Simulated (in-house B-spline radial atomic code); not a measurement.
Ionisation energies along the 34-electron series, configuration [Ar] 3d10 4s2 4p4, as differences of self-consistent energies. Dirac energy differences include first-order Breit, QED and recoil terms. NIST's values go from ground level to ground level; the uncertainty of those that are theory runs from under 0.1 % in few-electron ions to several per cent in heavy many-electron ones. Computed with a radial B-spline atomic code at the basis-set limit: Dirac-Hartree-Fock, average of the configuration, finite nuclei.

For ions that NIST doesn't list, the configuration is carried over from the isoelectronic series.

| ion | configuration after | ionisation energy (eV) | IE/(q+1)² (eV) | Breit and QED recoil part (eV) | tabulated value (eV) | tabulated kind | computed minus tabulated (eV) |
| --- | --- | --- | --- | --- | --- | --- | --- |
| Ds76+ | [Ar] 3d10 4s2 4p3 | 6470.5 | 1.0913 | -11.846 | 6190 | tabulated theory | 280 |
| Rg77+ | [Ar] 3d10 4s2 4p3 | ? | ? | ? | - | - | - |
| Cn78+ | [Ar] 3d10 4s2 4p3 | 6813.1 | 1.0917 | -12.859 | - | - | - |
| Fl80+ | [Ar] 3d10 4s2 4p3 | 7167.6 | 1.0924 | -13.943 | - | - | - |
| Mc81+ | [Ar] 3d10 4s2 4p3 | 7349.3 | 1.093 | -14.512 | - | - | - |
| Lv82+ | [Ar] 3d10 4s2 4p3 | ? | ? | ? | - | - | - |
| Ts83+ | [Ar] 3d10 4s2 4p3 | 7722.4 | 1.0944 | -15.708 | - | - | - |
| Og84+ | [Ar] 3d10 4s2 4p3 | 7913.8 | 1.0953 | -16.336 | - | - | - |

**Question.** Fill in the row of Rg77+.

**Answer.** ionisation energy (eV): 6640.4; IE/(q+1)² (eV): 1.0914; Breit and QED recoil part (eV): -12.344.

**Question.** Fill in the row of Lv82+.

**Answer.** ionisation energy (eV): 7534.2; IE/(q+1)² (eV): 1.0937; Breit and QED recoil part (eV): -15.101.

Where a p, d or f electron is removed, the computed value is a mean over both j, so it misses the tabulated one by a part of the spin-orbit splitting; averaging over terms and missing correlation add to the gap, relatively most at low charge.

Timing: 16 timed runs behind this took 0.28 to 1 s of wall time each (median 0.59 s), on one thread (processor not recorded).
